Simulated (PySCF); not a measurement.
PySCF job for B(H)2(OH)(HNMe2) (C2H10BNO), SMILES BO.CNC (of its parts, which are bonded in the computed structure), neutral, multiplicity 1, C-PCM-B3LYP/def2-SVP. Coordinates come from a PBE0-D3(BJ)/def2-SVP optimisation. The structure was generated by enumeration; whether it is a known compound was not checked.

```python
import numpy as np
from pyscf import gto, scf, dft
from pyscf.solvent import pcm

mol = gto.M(
    atom='''
    B    -0.51383663   -0.45982326   -1.00663082
    H     0.42058356   -1.19910501   -1.33661728
    H    -1.57514754   -1.05347450   -0.80562639
    O    -0.66822113    0.75130315   -1.75301054
    H     0.03295455    0.84565552   -2.39889469
    C     1.10572341    0.83560333    0.57122108
    N    -0.10075288    0.00982555    0.55371151
    C    -0.03171999   -1.13240291    1.46193708
    H     1.30542907    1.24830620    1.57253131
    H     1.95644644    0.21587037    0.25474384
    H     0.96872316    1.64567664   -0.15561617
    H    -0.89326889    0.59816238    0.81932387
    H     0.16402160   -0.81634502    2.49840047
    H     0.77433030   -1.79842488    1.12559681
    H    -0.97787026   -1.68561189    1.40846732
    ''',
    basis='def2-SVP',
    charge=0,
    spin=0,
    max_memory=1600,
    verbose=3,
)
mf = dft.RKS(mol, xc='b3lyp').density_fit(auxbasis='def2-universal-jkfit')
mf.grids.level = 3
mf.conv_tol = 1e-9
mf.max_cycle = 100
mf.kernel()
res = {}
for name, eps in {'water': 78.355, 'chloroform': 4.7113, 'acetonitrile': 35.688}.items():
    s = mf.PCM()
    s.with_solvent.method, s.with_solvent.eps, s.with_solvent.lebedev_order = 'C-PCM', eps, 29
    s.kernel(mf.make_rdm1())
    res[name] = (s.e_tot, eps, s.dip_moment(), s.mo_energy, s.converged)
    print(f'{name}: electrostatic solvation free energy {(s.e_tot - mf.e_tot) * 627.509474:.3f} kcal/mol')
```

Output:

```
converged SCF energy = -236.925586259178

WARN: PCM is an experimental feature. It is still in testing.
Features and APIs may be changed in the future.

converged SCF energy = -236.942721694063
Dipole moment(X, Y, Z, Debye):  2.88248,  1.50671,  4.76192
water: electrostatic solvation free energy -10.753 kcal/mol

WARN: PCM is an experimental feature. It is still in testing.
Features and APIs may be changed in the future.

converged SCF energy = -236.938848098405
Dipole moment(X, Y, Z, Debye):  2.76195,  1.39802,  4.55752
chloroform: electrostatic solvation free energy -8.322 kcal/mol

WARN: PCM is an experimental feature. It is still in testing.
Features and APIs may be changed in the future.

converged SCF energy = -236.942416598014
Dipole moment(X, Y, Z, Debye):  2.87283,  1.49788,  4.74562
acetonitrile: electrostatic solvation free energy -10.561 kcal/mol
```

The calculation finished and met its thresholds.
